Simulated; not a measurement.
C4H14InN⁺, that is In(NMe2Et)H3 with one electron fewer. Total charge 1; doublet. Geometry r2SCAN-D4/def2-SVP, that of the neutral singlet; atoms count from 1.

```tsv
atom	x (Å)	y (Å)	z (Å)
In1	1.635	1.516	0.439
N2	0.030	-0.280	0.357
C3	0.662	-1.419	1.034
C4	-1.169	0.137	1.094
C5	-0.279	-0.660	-1.040
C6	-0.885	0.446	-1.884
H7	-0.015	-2.296	1.052
H8	0.922	-1.141	2.065
H9	1.587	-1.695	0.505
H10	-1.599	1.042	0.645
H11	-1.933	-0.666	1.102
H12	-0.891	0.372	2.132
H13	0.672	-0.988	-1.490
H14	-0.953	-1.543	-1.024
H15	-0.980	0.094	-2.922
H16	-0.249	1.345	-1.889
H17	-1.890	0.737	-1.543
H18	2.104	1.224	2.093
H19	0.585	2.868	0.118
H20	2.647	0.907	-0.843
```

In the def2 sets In takes a core potential; there is no spin–orbit coupling.

(1) Estimate the Mulliken populations from the PBE0/def2-TZVP orbitals of the program.

(2) Where does the spin sit?

(3) And the Mayer bond orders between heavy atoms (over 0.3)?

Results:

(1) 
```tsv
atom	charge (e)	spin (α − β)
In1	0.30	0.12
N2	-0.14	0.15
C3	-0.32	0.00
C4	-0.33	0.00
C5	-0.17	0.00
C6	-0.41	0.01
H7	0.19	0.03
H8	0.17	0.00
H9	0.19	0.00
H10	0.18	0.00
H11	0.18	0.02
H12	0.17	0.00
H13	0.17	0.00
H14	0.17	0.02
H15	0.18	0.00
H16	0.15	0.00
H17	0.17	0.00
H18	0.07	0.32
H19	0.06	0.24
H20	0.01	0.09
```
Mulliken values depend strongly on the basis.

(2) Summed by element: In 0.12, N 0.15, C 0.01, H 0.72, of 1 unpaired in all. Largest on single atoms: H18 0.32, H19 0.24, N2 0.15.

(3) In1–N2 0.42 (2.41 Å); N2–C3 0.95 (1.47 Å); N2–C4 0.93 (1.47 Å); N2–C5 0.91 (1.48 Å); C5–C6 0.99 (1.52 Å).
